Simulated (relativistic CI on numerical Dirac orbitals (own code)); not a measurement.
## Energy levels of Cm LXX

Calculated at this level of theory: Dirac-Coulomb-Breit CI, separate exchange-only KLI orbitals for each configuration, a model potential for QED, unscaled Slater integrals (own radial code, finite nucleus).

CI space (outside the closed core [Ne]): 3s2.3p6.3d9, 3s2.3p5.3d10, 3s.3p6.3d10, 3s2.3p6.3d8.4s, 3s2.3p6.3d8.4p, 3s2.3p4.3d10.4s, 3s2.3p6.3d8.4d, 3s2.3p5.3d9.4s, 3s2.3p6.3d8.4f, 3s2.3p4.3d10.4p, 3s2.3p4.3d10.4d, 3s2.3p5.3d9.4p, 3s2.3p6.3d7.4s2, 3s.3p5.3d10.4s, 3s2.3p6.3d7.4s.4p, 3s2.3p5.3d9.4d, 3s.3p5.3d10.4p, 3s2.3p6.3d8.5s, 3s2.3p5.3d9.4f, 3s.3p6.3d9.4s, 3s2.3p6.3d7.4s.4d, 3s2.3p6.3d7.4p2, 3s.3p5.3d10.4d, 3s2.3p5.3d8.4s2, 3s2.3p6.3d8.5p, 3p6.3d10.4s, 3s2.3p6.3d7.4p.4d, 3s2.3p6.3d8.5d, 3s.3p6.3d9.4p, 3s2.3p5.3d8.4s.4p, 3s2.3p6.3d8.5f, 3s2.3p6.3d8.5g, 3p6.3d10.4p, 3s2.3p6.3d7.4d2, 3s2.3p5.3d8.4s.4d, 3s2.3p5.3d8.4p2. Levels of other configurations are missing.

The lowest level is 3s2.3p6.3d9 2D_5/2, with 100 % of that term; Hund's rules for 3s2.3p6.3d9 give 2D with J = 5/2, in agreement.

```csv
No.,Configuration,Term,J,E (eV),%,Next component (%),Landé g,Lifetime (s)
1,3s2.3p6.3d9,2D,5/2,0.00,100,,1.180,
2,3s2.3p6.3d9,2D,3/2,231.89,100,,0.777,9.67e-09
3,3s2.3p5.3d10,2P°,3/2,780.47,100,,1.312,2.22e-13
4,3s2.3p5.3d10,2P°,1/2,1945.34,100,,0.634,2.19e-14
5,3s.3p6.3d10,2S,1/2,2316.07,100,,1.970,2.16e-14
6,3s2.3p6.3d8.4s,4F,9/2,3014.25,83,16 2G,1.277,1.45e-10
7,3s2.3p6.3d8.4s,2F,7/2,3018.76,61,22 4F,1.099,1.23e-11
8,3s2.3p6.3d8.4s,2D,5/2,3028.34,48,44 4P,1.338,3.65e-11
9,3s2.3p6.3d8.4s,2D,3/2,3030.70,49,35 2P,1.004,1.29e-11
10,3s2.3p6.3d8.4s,2S,1/2,3059.00,55,30 4P,2.000,1.07e-11
11,3s2.3p6.3d8.4p,4D°,7/2,3168.44,45,25 2F°,1.250,8.85e-12
12,3s2.3p6.3d8.4p,2G°,9/2,3170.35,41,26 4G°,1.128,1.20e-11
13,3s2.3p6.3d8.4p,2P°,3/2,3181.90,30,29 2D°,1.272,1.21e-11
14,3s2.3p6.3d8.4p,2F°,5/2,3182.93,39,30 2D°,1.069,1.15e-11
15,3s2.3p6.3d8.4p,2P°,1/2,3212.19,65,25 4D°,0.651,7.75e-12
16,3s2.3p6.3d8.4s,4F,7/2,3245.67,76,24 2F,1.195,3.14e-11
17,3s2.3p6.3d8.4s,4F,5/2,3247.02,63,36 2F,0.951,2.23e-11
18,3s2.3p6.3d8.4s,4P,5/2,3259.48,49,23 2F,1.290,2.53e-11
19,3s2.3p6.3d8.4s,4P,3/2,3260.77,28,27 2P,1.081,2.28e-11
20,3s2.3p6.3d8.4s,2G,9/2,3265.35,83,16 4F,1.128,2.59e-11
21,3s2.3p6.3d8.4s,2G,7/2,3266.63,83,15 2F,0.913,1.87e-11
22,3s2.3p6.3d8.4s,4P,3/2,3267.57,63,33 2P,1.541,2.19e-11
23,3s2.3p6.3d8.4s,2P,1/2,3270.55,67,33 4P,1.314,1.11e-11
24,3s2.3p6.3d8.4p,4G°,7/2,3399.60,55,19 2G°,1.000,3.23e-13
25,3s2.3p6.3d8.4p,4F°,5/2,3400.95,38,28 4D°,1.100,6.73e-14
26,3s2.3p6.3d8.4p,2D°,3/2,3413.09,25,23 4D°,1.181,1.68e-13
27,3s2.3p6.3d8.4p,2D°,5/2,3415.21,28,25 2F°,1.066,5.13e-14
28,3s2.3p6.3d8.4p,2H°,9/2,3418.57,62,28 2G°,0.978,1.21e-11
29,3s2.3p6.3d8.4p,4P°,1/2,3419.54,52,28 4D°,1.773,1.23e-11
30,3s2.3p6.3d8.4p,2F°,7/2,3422.39,53,33 2G°,1.069,3.03e-14
31,3s2.3p6.3d8.4p,4D°,3/2,3424.88,42,31 2P°,1.263,3.50e-14
32,3s2.3p6.3d8.4s,4F,3/2,3485.40,64,30 2D,0.555,4.61e-11
33,3s2.3p6.3d8.4s,2F,5/2,3487.25,37,30 2D,1.027,1.60e-11
34,3s2.3p6.3d8.4s,2S,1/2,3521.18,44,36 4P,1.973,1.39e-11
35,3s2.3p6.3d8.4p,4G°,11/2,3589.05,83,17 2H°,1.225,2.11e-13
36,3s2.3p6.3d8.4p,4F°,9/2,3593.49,57,38 2G°,1.213,2.16e-13
37,3s2.3p6.3d8.4p,2D°,5/2,3593.62,58,21 2F°,1.129,2.68e-14
38,3s2.3p6.3d8.4p,2F°,7/2,3593.82,54,32 4D°,1.194,3.37e-14
39,3s2.3p6.3d8.4p,2D°,5/2,3602.96,56,25 4P°,1.229,2.98e-14
40,3s2.3p6.3d8.4p,2F°,7/2,3607.37,47,42 4D°,1.229,1.65e-13
41,3s2.3p6.3d8.4p,2P°,1/2,3607.69,60,25 2S°,1.003,2.22e-13
42,3s2.3p6.3d8.4p,2P°,3/2,3609.01,52,27 2D°,1.203,2.20e-14
43,3s2.3p6.3d8.4p,2P°,3/2,3636.24,55,15 2D°,1.325,9.24e-14
44,3s2.3p6.3d8.4p,4G°,5/2,3638.92,47,38 2F°,0.762,1.16e-13
45,3s2.3p6.3d8.4p,2D°,3/2,3646.06,42,30 4F°,0.818,1.93e-14
```

Energies count from the lowest computed level; ° marks odd parity; lifetimes are radiative, by E1, M1, E2, M2 decay to levels of this space only.

The mean weight of the leading LS term, summed over parents, in these 45 levels is 59 %, and that of the leading jj configuration (from the same eigenvectors) 100 %, so jj coupling describes them better and the LS labels are nominal.

At this charge energies of transitions that change n are usually good to better than 1 %, and those within a shell (Δn = 0) to a few per cent.

LS names give the leading component of a level, which can be under half, so a name can repeat, a term be missing and a line seem to break the LS rules.

The calculation behind this took 3.8 s of wall time on one thread (processor not recorded).
